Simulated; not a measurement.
input.yaml

```yaml
crystal:
  periodic: [false, false, false]
  atoms:
    - { symbol: Si, position_ang: [-0.276873, 0.155404, -0.0439] }
    - { symbol: O, position_ang: [-0.348775, -0.212799, 1.575719] }
    - { symbol: Si, position_ang: [-1.379739, -0.306596, 2.861931] }
    - { symbol: H, position_ang: [-2.23982, -1.519562, 2.769352] }
    - { symbol: H, position_ang: [-0.581194, -0.376598, 4.111861] }
    - { symbol: H, position_ang: [-2.2682, 0.888832, 2.92015] }
    - { symbol: H, position_ang: [1.164289, 0.236598, -0.369263] }
    - { symbol: H, position_ang: [-0.992779, 1.438891, -0.261054] }
    - { symbol: "N", position_ang: [-0.993756, -0.983776, -1.114566] }
    - { symbol: H, position_ang: [-0.576001, -1.894559, -1.261116] }
    - { symbol: H, position_ang: [-1.997591, -1.017401, -1.243279] }
    - { symbol: H, position_ang: [1.626141, -2.948634, 1.912762] }
    - { symbol: H, position_ang: [1.247196, -2.310599, 1.870004] }
basis:
  gaussian: { orbitals: "6-31G*" }
hamiltonian:
  xc: b3lyp
  dispersion: d4
neb:
  order_check: false
  images: 7
  f_tol: 0.05
  max_iterations: 60
  final_atoms:
    - { symbol: Si, position_ang: [0.6639176, -0.23331862, -0.32882403] }
    - { symbol: O, position_ang: [-1.22081825, -1.59952401, 1.89024658] }
    - { symbol: Si, position_ang: [-1.63569522, -0.60863758, 3.17754451] }
    - { symbol: H, position_ang: [-1.75962486, -1.38852415, 4.44145918] }
    - { symbol: H, position_ang: [-0.63364446, 0.46901504, 3.39748733] }
    - { symbol: H, position_ang: [-2.94795708, -0.02421939, 2.81922683] }
    - { symbol: H, position_ang: [1.51135159, 0.21092539, -1.46929691] }
    - { symbol: H, position_ang: [0.44282398, 0.90910955, 0.59729829] }
    - { symbol: "N", position_ang: [-0.83401334, -0.79217879, -0.98649295] }
    - { symbol: H, position_ang: [-1.47556159, -1.23516183, -0.33715013] }
    - { symbol: H, position_ang: [-0.82715683, -1.25975921, -1.88453203] }
    - { symbol: H, position_ang: [1.47189175, -1.23760778, 0.44642881] }
    - { symbol: H, position_ang: [-0.37261527, -2.06091761, 1.96520551] }
  initial_path:
    images:
      - { positions_ang: [[-0.276873, 0.155404, -0.0439], [-0.348775, -0.212799, 1.575719], [-1.379739, -0.306596, 2.861931], [-2.23982, -1.519562, 2.769352], [-0.581194, -0.376598, 4.111861], [-2.2682, 0.888832, 2.92015], [1.164289, 0.236598, -0.369263], [-0.992779, 1.438891, -0.261054], [-0.993756, -0.983776, -1.114566], [-0.576001, -1.894559, -1.261116], [-1.997591, -1.017401, -1.243279], [1.626141, -2.948634, 1.912762], [1.247196, -2.310599, 1.870004]] }
      - { positions_ang: [[-0.20573443, 0.12027134, -0.02940568], [-0.25910782, -0.16679818, 1.69269083], [-1.36204163, -0.33969156, 2.89645869], [-2.24108445, -1.45063705, 2.63210559], [-0.64920069, -0.58407403, 4.12274632], [-2.1952888, 0.86074885, 3.05429313], [1.2191751, 0.17930004, -0.39542135], [-0.91082071, 1.38549568, -0.30715488], [-0.96268737, -1.09922144, -0.99158226], [-0.7849355, -1.93823171, -0.93553771], [-1.70783304, -1.18132324, -1.34680911], [1.38037669, -2.59687721, 1.56832721], [1.06208066, -2.0397605, 1.76789023]] }
      - { positions_ang: [[-0.13459586, 0.08513868, -0.01491137], [-0.16944065, -0.12079736, 1.80966265], [-1.34434426, -0.37278712, 2.93098639], [-2.24234891, -1.3817121, 2.49485919], [-0.71720738, -0.79155005, 4.13363164], [-2.12237759, 0.83266571, 3.18843625], [1.27406119, 0.12200208, -0.4215797], [-0.82886242, 1.33210037, -0.35325577], [-0.93161874, -1.21466689, -0.86859852], [-0.99387001, -1.98190442, -0.60995941], [-1.41807508, -1.34524547, -1.45033923], [1.13461238, -2.24512043, 1.22389242], [0.87696533, -1.76892199, 1.66577645]] }
      - { positions_ang: [[-0.06345729, 0.05000602, -0.00041705], [-0.07977347, -0.07479654, 1.92663448], [-1.32664689, -0.40588268, 2.96551408], [-2.24361336, -1.31278715, 2.35761278], [-0.78521407, -0.99902608, 4.14451695], [-2.04946639, 0.80458256, 3.32257938], [1.32894729, 0.06470411, -0.44773805], [-0.74690413, 1.27870505, -0.39935665], [-0.90055011, -1.33011233, -0.74561479], [-1.20280451, -2.02557713, -0.28438112], [-1.12831713, -1.50916771, -1.55386934], [0.88884808, -1.89336364, 0.87945763], [0.69184999, -1.49808349, 1.56366268]] }
      - { positions_ang: [[0.00768127, 0.01487336, 0.01407727], [0.0098937, -0.02879572, 2.04360631], [-1.30894952, -0.43897823, 3.00004177], [-2.24487781, -1.24386219, 2.22036637], [-0.85322076, -1.2065021, 4.15540227], [-1.97655519, 0.77649941, 3.45672251], [1.38383338, 0.00740615, -0.47389639], [-0.66494584, 1.22530973, -0.44545753], [-0.86948148, -1.44555777, -0.62263105], [-1.41173901, -2.06924985, 0.04119717], [-0.83855917, -1.67308995, -1.65739946], [0.64308377, -1.54160685, 0.53502284], [0.50673466, -1.22724499, 1.46154891]] }
      - { positions_ang: [[0.17174036, -0.04717464, -0.07164805], [-0.29778429, -0.42147779, 2.00526638], [-1.39063595, -0.48139307, 3.04441746], [-2.12356458, -1.28002768, 2.77563958], [-0.79832668, -0.78762282, 3.96592354], [-2.21940566, 0.57631971, 3.29734859], [1.41571293, 0.05828596, -0.72274652], [-0.38800339, 1.14625969, -0.18476858], [-0.86061444, -1.28221303, -0.71359652], [-1.42769466, -1.86072784, -0.05338965], [-0.83570859, -1.56975727, -1.7141826], [0.85028576, -1.46560708, 0.51287434], [0.28689718, -1.43566314, 1.58746306]] }
      - { positions_ang: [[0.33579944, -0.10922263, -0.15737338], [-0.60546227, -0.81415986, 1.96692644], [-1.47232237, -0.52380791, 3.08879314], [-2.00225134, -1.31619317, 3.33091278], [-0.74343261, -0.36874353, 3.7764448], [-2.46225614, 0.37614001, 3.13797467], [1.44759248, 0.10916577, -0.97159665], [-0.11106093, 1.06720964, 0.07592038], [-0.85174741, -1.11886828, -0.804562], [-1.4436503, -1.65220584, -0.14797648], [-0.832858, -1.46642458, -1.77096574], [1.05748776, -1.38960731, 0.49072583], [0.06705969, -1.6440813, 1.71337721]] }
      - { positions_ang: [[0.49985852, -0.17127063, -0.2430987], [-0.91314026, -1.20684194, 1.92858651], [-1.5540088, -0.56622274, 3.13316882], [-1.8809381, -1.35235866, 3.88618598], [-0.68853853, 0.05013575, 3.58696607], [-2.70510661, 0.17596031, 2.97860075], [1.47947203, 0.16004558, -1.22044678], [0.16588152, 0.9881596, 0.33660934], [-0.84288038, -0.95552354, -0.89552747], [-1.45960595, -1.44368383, -0.24256331], [-0.83000742, -1.3630919, -1.82774889], [1.26468975, -1.31360755, 0.46857732], [-0.15277779, -1.85249946, 1.83929136]] }
      - { positions_ang: [[0.6639176, -0.23331862, -0.32882403], [-1.22081825, -1.59952401, 1.89024658], [-1.63569522, -0.60863758, 3.17754451], [-1.75962486, -1.38852415, 4.44145918], [-0.63364446, 0.46901504, 3.39748733], [-2.94795708, -0.02421939, 2.81922683], [1.51135159, 0.21092539, -1.46929691], [0.44282398, 0.90910955, 0.59729829], [-0.83401334, -0.79217879, -0.98649295], [-1.47556159, -1.23516183, -0.33715013], [-0.82715683, -1.25975921, -1.88453203], [1.47189175, -1.23760778, 0.44642881], [-0.37261527, -2.06091761, 1.96520551]] }
```

Launched with:

```bash
$ dft run input.yaml --threads 2 --pin off --max-ram 3072MiB --backend cpu --events-out ev --progress --plain --runs-dir out
```

Hardware: 2 threads of Arm Neoverse V2, with other jobs on the host.

Q: Roughly how long does this run take, and how much memory?

A: 7.5 min, with a peak of 0.19 GiB, for 33 band iterations.
